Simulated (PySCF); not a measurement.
[V(NCH)2]2+ holds V(II), d3, at total charge +2. The structure is a model geometry with rigid ligands and bond lengths from ionic radii, not a minimum; coordination linear, point group D∞h, metal–donor distances 1.97 Å.

```
7

V     0.0000    0.0000    0.0000
N     0.0000    0.0000    1.9700
C     0.0000    0.0000    3.1200
H     0.0000    0.0000    4.2000
N     0.0000    0.0000   -1.9700
C     0.0000    0.0000   -3.1200
H     0.0000    0.0000   -4.2000
```

Method (PySCF 2.14, density fitting): CASSCF(3,5) with orbitals averaged over all microstates of the shell, strongly contracted NEVPT2 on the averaged canonical orbitals; basis x2c-TZVPall on the metal, x2c-SVPall elsewhere; spin-free X2C; gas phase; spin-orbit coupling by state interaction with the mean-field operator over all roots.

(1) Which term lies lowest, and with what spin?

(2) List the excited states of the same spin.

(3) Which is the lowest state of another spin?

(4) What ligand-field parameters describe the result?

(5) What are the magnetic parameters?

The geometry is a model, and the complex may not exist in this form.

The job took 11 s on one thread of Arm Neoverse N1 (shared host), with 114 basis functions, launched as `OMP_NUM_THREADS=1 python lf_run.py task.json out`.

## Answers

(1) 4Δg (S = 3/2, orbital degeneracy 2), orbital occupations from the lowest 0.5 0.5 1.0 1.0 0.0, by NEVPT2.

(2) By NEVPT2: 4Πg at 1121 cm⁻¹; 4Σg- at 3814 cm⁻¹; 4Φg at 4856 cm⁻¹; 4Πg at 12259 cm⁻¹ (816 nm); 4Σg- at 17168 cm⁻¹ (582 nm). All are electric-dipole forbidden at this geometry.

(3) 2Δg at 12894 cm⁻¹ by NEVPT2; CASSCF alone puts it at 14795 cm⁻¹ above the same ground state.

(4) At CASSCF level (the NEVPT2 levels don't fit a ligand-field model well): orbital energies 0, 0, 2293, 2293, 7612 cm⁻¹; B = 850 cm⁻¹; C = 3366 cm⁻¹; B over its free-ion value at the same level 0.880; rms of the fit 407 cm⁻¹; ζ = 161 cm⁻¹ (free ion 174).

(5) Degenerate or low-lying orbital states mix with the ground state, so no spin-only Hamiltonian applies. The lowest spin-orbit level is 2-fold, effective g = 0.01, 0.01, 1.98; the next lies at 102.7 cm⁻¹. μeff is 3.66 μB at 300 K and 1.30 μB at 10 K; the spin-only value is 3.88 μB.
